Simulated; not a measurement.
Born–Oppenheimer molecular dynamics of ClF4GeH (7 atoms, charge 0, multiplicity 1). It starts at the highest image of a converged band, a first-order saddle point between two minima.

Method: RKS CAM-B3LYP/def2-SVP.

* ensemble: NVE (velocity Verlet)
* time step: 0.5 fs
* steps asked: 200
* starting velocities drawn for: 100 K
* seed: 10262

Frames 2.5 fs apart, positions in Å, forces in eV/Å.

Velocities at 10 fs (Å/ps):

```
Ge 0.80 -0.88 0.57
F 1.11 2.72 -0.51
F 0.07 0.12 0.09
F -1.34 -0.69 1.69
F -1.63 0.94 -2.12
Cl -0.35 0.06 -0.47
H -11.10 3.50 -8.48
```

```xyz
7
Properties=species:S:1:pos:R:3:forces:R:3 time_fs=10 energy_less_start_eV=0.025 T=61
Ge -0.242 -0.004 -0.034 0.57 0.03 1.29
F 0.016 -0.016 1.873 -0.51 0.02 -1.10
F 1.445 0.034 -0.173 0.55 -0.05 -0.25
F -0.638 1.438 -0.831 -0.15 0.23 -0.15
F -0.627 -1.478 -0.776 -0.12 -0.18 -0.07
Cl -2.406 0.060 1.037 -0.36 -0.01 0.22
H -1.282 0.038 1.944 0.03 -0.04 0.07
7
Properties=species:S:1:pos:R:3:forces:R:3 time_fs=12.5 energy_less_start_eV=0.021 T=68
Ge -0.240 -0.006 -0.032 0.69 0.06 1.34
F 0.018 -0.009 1.870 -0.45 0.00 -1.24
F 1.446 0.034 -0.173 0.59 -0.06 -0.30
F -0.641 1.436 -0.827 -0.15 0.20 -0.13
F -0.632 -1.476 -0.781 -0.12 -0.15 -0.04
Cl -2.407 0.061 1.036 -0.59 -0.02 0.12
H -1.309 0.046 1.927 0.04 -0.03 0.25
7
Properties=species:S:1:pos:R:3:forces:R:3 time_fs=15 energy_less_start_eV=0.004 T=94
Ge -0.237 -0.008 -0.029 0.76 0.10 1.28
F 0.019 -0.003 1.863 -0.38 -0.02 -1.27
F 1.449 0.034 -0.174 0.57 -0.08 -0.33
F -0.646 1.436 -0.824 -0.13 0.12 -0.09
F -0.636 -1.474 -0.787 -0.10 -0.08 0.01
Cl -2.409 0.061 1.036 -0.74 -0.03 0.09
H -1.334 0.052 1.924 0.02 -0.02 0.31
7
Properties=species:S:1:pos:R:3:forces:R:3 time_fs=17.5 energy_less_start_eV=-0.027 T=142
Ge -0.234 -0.010 -0.025 0.79 0.15 1.14
F 0.018 0.004 1.852 -0.31 -0.04 -1.18
F 1.453 0.034 -0.177 0.50 -0.09 -0.34
F -0.650 1.435 -0.821 -0.09 0.02 -0.03
F -0.641 -1.473 -0.792 -0.07 0.02 0.07
Cl -2.413 0.061 1.035 -0.74 -0.04 0.18
H -1.357 0.056 1.939 -0.08 -0.01 0.17
7
Properties=species:S:1:pos:R:3:forces:R:3 time_fs=20 energy_less_start_eV=-0.065 T=201
Ge -0.230 -0.012 -0.020 0.82 0.20 0.92
F 0.016 0.011 1.837 -0.21 -0.06 -1.03
F 1.460 0.033 -0.180 0.40 -0.10 -0.35
F -0.655 1.435 -0.817 -0.05 -0.10 0.04
F -0.646 -1.471 -0.798 -0.03 0.13 0.15
Cl -2.417 0.061 1.035 -0.69 -0.05 0.34
H -1.386 0.060 1.963 -0.24 -0.01 -0.06
7
Properties=species:S:1:pos:R:3:forces:R:3 time_fs=22.5 energy_less_start_eV=-0.109 T=269
Ge -0.225 -0.014 -0.014 0.93 0.24 0.66
F 0.014 0.017 1.819 -0.08 -0.09 -0.86
F 1.467 0.032 -0.184 0.28 -0.12 -0.37
F -0.660 1.434 -0.814 -0.01 -0.23 0.11
F -0.652 -1.470 -0.802 0.01 0.24 0.23
Cl -2.423 0.061 1.035 -0.77 -0.05 0.42
H -1.429 0.063 1.984 -0.35 0.00 -0.18
7
Properties=species:S:1:pos:R:3:forces:R:3 time_fs=25 energy_less_start_eV=-0.164 T=354
Ge -0.220 -0.016 -0.008 1.11 0.28 0.37
F 0.012 0.023 1.798 0.07 -0.11 -0.70
F 1.476 0.031 -0.190 0.16 -0.13 -0.40
F -0.665 1.433 -0.810 0.01 -0.34 0.18
F -0.657 -1.467 -0.806 0.02 0.35 0.31
Cl -2.431 0.060 1.036 -1.11 -0.06 0.24
H -1.492 0.066 1.996 -0.26 0.01 0.00
7
Properties=species:S:1:pos:R:3:forces:R:3 time_fs=27.5 energy_less_start_eV=-0.215 T=433
Ge -0.213 -0.017 -0.001 1.27 0.30 0.00
F 0.009 0.029 1.776 0.19 -0.12 -0.44
F 1.484 0.029 -0.197 0.05 -0.13 -0.43
F -0.670 1.431 -0.806 0.02 -0.43 0.23
F -0.662 -1.463 -0.810 0.04 0.43 0.38
Cl -2.440 0.060 1.037 -1.61 -0.07 -0.18
H -1.569 0.070 2.009 0.05 0.02 0.44
7
Properties=species:S:1:pos:R:3:forces:R:3 time_fs=30 energy_less_start_eV=-0.267 T=513
Ge -0.206 -0.018 0.006 1.32 0.31 -0.50
F 0.008 0.035 1.751 0.26 -0.13 0.03
F 1.494 0.027 -0.205 -0.04 -0.14 -0.45
F -0.675 1.427 -0.801 0.03 -0.47 0.26
F -0.667 -1.458 -0.811 0.05 0.48 0.43
Cl -2.452 0.060 1.038 -1.72 -0.07 -0.27
H -1.644 0.075 2.047 0.10 0.02 0.50
7
Properties=species:S:1:pos:R:3:forces:R:3 time_fs=32.5 energy_less_start_eV=-0.317 T=590
Ge -0.197 -0.019 0.012 1.27 0.30 -1.10
F 0.007 0.040 1.727 0.32 -0.12 0.65
F 1.503 0.025 -0.215 -0.10 -0.14 -0.45
F -0.679 1.421 -0.795 0.04 -0.47 0.27
F -0.672 -1.452 -0.812 0.06 0.49 0.46
Cl -2.466 0.059 1.039 -1.32 -0.07 0.27
H -1.716 0.081 2.111 -0.27 0.01 -0.10
7
Properties=species:S:1:pos:R:3:forces:R:3 time_fs=35 energy_less_start_eV=-0.347 T=637
Ge -0.187 -0.019 0.017 1.23 0.28 -1.70
F 0.007 0.044 1.705 0.35 -0.10 1.31
F 1.511 0.022 -0.226 -0.12 -0.15 -0.45
F -0.684 1.415 -0.789 0.03 -0.42 0.25
F -0.677 -1.444 -0.811 0.05 0.45 0.46
Cl -2.483 0.059 1.040 -1.08 -0.06 0.65
H -1.803 0.088 2.169 -0.45 0.00 -0.52
7
Properties=species:S:1:pos:R:3:forces:R:3 time_fs=37.5 energy_less_start_eV=-0.385 T=695
Ge -0.177 -0.020 0.021 1.20 0.26 -2.20
F 0.008 0.049 1.687 0.33 -0.09 1.90
F 1.520 0.018 -0.238 -0.12 -0.14 -0.45
F -0.689 1.407 -0.781 0.00 -0.33 0.20
F -0.681 -1.434 -0.809 0.02 0.36 0.43
Cl -2.502 0.058 1.042 -1.27 -0.06 0.29
H -1.915 0.095 2.201 -0.17 0.00 -0.17
```

Of the whole run (100 fs, mean temperature of the second half 1199 K): The conserved energy stayed within 0.016 meV per atom of its start (net change -0.00029 meV per atom), so the integration is sound. The kinetic energy rose, since the run started high on the potential surface and went downhill. It ends in pieces (ClH + F4Ge), so much of that is their flight and rotation, not heat. A run of 0.1 ps of so small a system gives no equilibrium averages. The orbitals stay closed-shell, which can raise the energy where a bond breaks towards radicals; this wasn't checked here.

Time of the run: 7.1 min on 4 threads of Arm Neoverse V1, with other jobs on the host, peak memory 0.34 GiB.
